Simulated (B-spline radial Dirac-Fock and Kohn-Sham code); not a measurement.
Auger decay of the M4 hole in Hs⁺

System: hassium as Hs⁺ in the configuration [Rn] 5f14 6d5 7s2 (predicted ground configuration).

The run's input, task.json:

```json
{"items": [{
  "Z": 108,
  "q": 1,
  "cfg": [[1, 0, 2], [2, 0, 2], [2, 1, 6], [3, 0, 2], [3, 1, 6], [3, 2, 10], [4, 0, 2], [4, 1, 6], [4, 2, 10], [4, 3, 14], [5, 0, 2], [5, 1, 6], [5, 2, 10], [5, 3, 14], [6, 0, 2], [6, 1, 6], [6, 2, 5], [7, 0, 2]],
  "A": 269,
  "rrms": 5.9666,
  "do": ["binding", "quiet", "decay"],
  "holes": ["K", "L1", "L2", "L3", "M1", "M2", "M3", "M4", "M5", "N1", "N2", "N3", "N4", "N5", "N6", "N7"]
}]}
```

Launch: `python xray_run.py task.json out`

Level of theory: independent-particle radiative and Coulomb Auger rates from relativistic LDA hole-state orbitals, with Dirac-Fock energies; a radial B-spline solver. Kinetic energies are configuration averages from the vacuum level; the two-hole energies are estimated from single-hole states.

| transition | kinetic energy (eV) | width (meV) | share (%) |
| --- | --- | --- | --- |
| M4-M5O4 | 83.46 | 230 | 4.2 |
| M4-M5O6 | 288.9 | 322 | 5.9 |
| M4-N1N4 | 1817.7 | 137 | 2.5 |
| M4-N2N4 | 2057.3 | 122 | 2.2 |
| M4-N1N6 | 2391.7 | 104 | 1.9 |
| M4-N2N6 | 2627.6 | 107 | 1.9 |
| M4-N3N4 | 2649.2 | 213 | 3.9 |
| M4-N4N4 | 3010.3 | 204 | 3.7 |
| M4-N4N5 | 3110.2 | 388 | 7.1 |
| M4-N4N6 | 3589.6 | 256 | 4.7 |
| M4-N4N7 | 3613.7 | 295 | 5.4 |
| M4-N5N6 | 3686.3 | 320 | 5.8 |
| M4-N6N6 | 4162.0 | 317 | 5.8 |
| M4-N6N7 | 4188.8 | 893 | 16.2 |
| M4-N6O7 | 5010.7 | 131 | 2.4 |
| M4-N7O6 | 5034.2 | 100 | 1.8 |

The listed channels hold 75 % of the non-radiative rate. Summed by principal shells, of 5.50 eV in all: MNN 64.6 %, MNO 20.7 %, MMO 11.2 %, MOO 1.7 %, MNP 1.1 %, MMP 0.5 %.

Values without a named source are computed, but for edge energies of neutral atoms, which are taken from tables.
